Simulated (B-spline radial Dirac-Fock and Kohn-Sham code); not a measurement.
Energy-loss ionisation edge N5 (4d5/2) of Cn

System: the Cn atom in the configuration 1s2 2s2 2p6 3s2 3p6 3d10 4s2 4p6 4d10 4f14 5s2 5p6 5d10 5f14 6s2 6p6 6d10 7s2 (predicted ground configuration). Method: the first Born approximation with generalised oscillator strengths from a Dirac-Hartree-Slater potential (longitudinal and transverse terms; continuum final states only, so no white lines or fine structure). Computed with a radial B-spline solver. The edge is taken at 1524.9 eV (orbital energy of the model).

Input of the calculation (task.json; shells as n, l, electrons):

```json
{"items": [{
  "Z": 112,
  "q": 0,
  "cfg": [[1, 0, 2], [2, 0, 2], [2, 1, 6], [3, 0, 2], [3, 1, 6], [3, 2, 10], [4, 0, 2], [4, 1, 6], [4, 2, 10], [4, 3, 14], [5, 0, 2], [5, 1, 6], [5, 2, 10], [5, 3, 14], [6, 0, 2], [6, 1, 6], [6, 2, 10], [7, 0, 2]],
  "A": 285,
  "rrms": 6.0716,
  "do": "eels",
  "beams": [[60, 20], [60, 50], [80, 5], [80, 10], [80, 20], [100, 5], [100, 10], [100, 20], [120, 10], [120, 20], [200, 5], [200, 50], [300, 5], [300, 10]]
}]}
```

Launch: `python xray2_run.py task.json out`

Generalised oscillator strength df/dE of the whole subshell in 10⁻³ per eV, against momentum transfer:

```csv
q (1/a₀),1 eV above,30 eV above,50 eV above,200 eV above
0.0400,0.335,2.16,2.36,2.37
0.0695,0.335,2.16,2.36,2.37
0.121,0.335,2.16,2.36,2.37
0.210,0.335,2.15,2.36,2.37
0.365,0.336,2.14,2.36,2.38
0.634,0.339,2.12,2.34,2.41
1.10,0.348,2.06,2.29,2.50
1.91,0.373,1.90,2.15,2.73
3.33,0.423,1.52,1.79,3.18
5.78,0.438,0.948,1.17,3.21
10.0,0.274,0.504,0.586,1.52
17.5,0.0342,0.0613,0.0721,0.190
30.3,0.00190,0.00710,0.00784,0.0122
```

As q goes to zero the values tend to the optical oscillator strength. At 200 eV above the edge the largest value on this grid is at q = 5.78 per a₀; a free electron at rest would take up the loss of 1725 eV at q = 11.3 per a₀, where the Bethe ridge forms once the loss is well above the edge energy.
